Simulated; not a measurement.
`[BH2][InH][CH2]F`. Charge 0, multiplicity 1. In takes the def2 core potential.

```xyz
9

B    -0.816   -1.375   -1.540
In   -0.300   -0.551    0.472
C     0.776    1.340    0.729
F     0.975    1.645    2.071
H    -1.845   -1.106   -2.090
H    -0.075   -2.106   -2.134
H    -0.694   -1.312    1.973
H     0.222    2.168    0.274
H     1.757    1.298    0.244
```

Q: List the harmonic frequencies (cm⁻¹, unscaled) at PBE0-D4/def2-TZVP. (An estimate is asked.)

A: the program gave: 45, 79, 207, 219, 336, 408, 461, 515, 548, 644, 836, 1043, 1141, 1250, 1250, 1458, 1792, 2570, 2657, 3030, 3085.

Q: Is this a minimum?

A: Yes, all 21 modes are real.

Q: Give the ideal-gas thermochemistry at 298.15 K and 1 bar (rigid rotor, harmonic oscillator; point group Cs, symmetry number 1).

A: Zero-point energy 141.0 kJ/mol; H(298) − E = 162.3 kJ/mol; entropy 357.2 J/(mol·K), of which translation 172.3, rotation 110.1, vibration 74.8; G(298) − E = 55.8 kJ/mol. Modes under 100 cm⁻¹ are hindered rotations or soft bends, so the harmonic entropy is rough.

Q: Rotational constants (cm⁻¹)?

A: 0.4639, 0.06481, 0.0583.

Wall-clock times of runs on this molecule (9 atoms): PBE0-D4/def2-TZVP relaxation, 20 s; PBE0-D4/def2-TZVP vibrational analysis, 85 s. They ran on 4 threads (processor not recorded). The program was a development build.
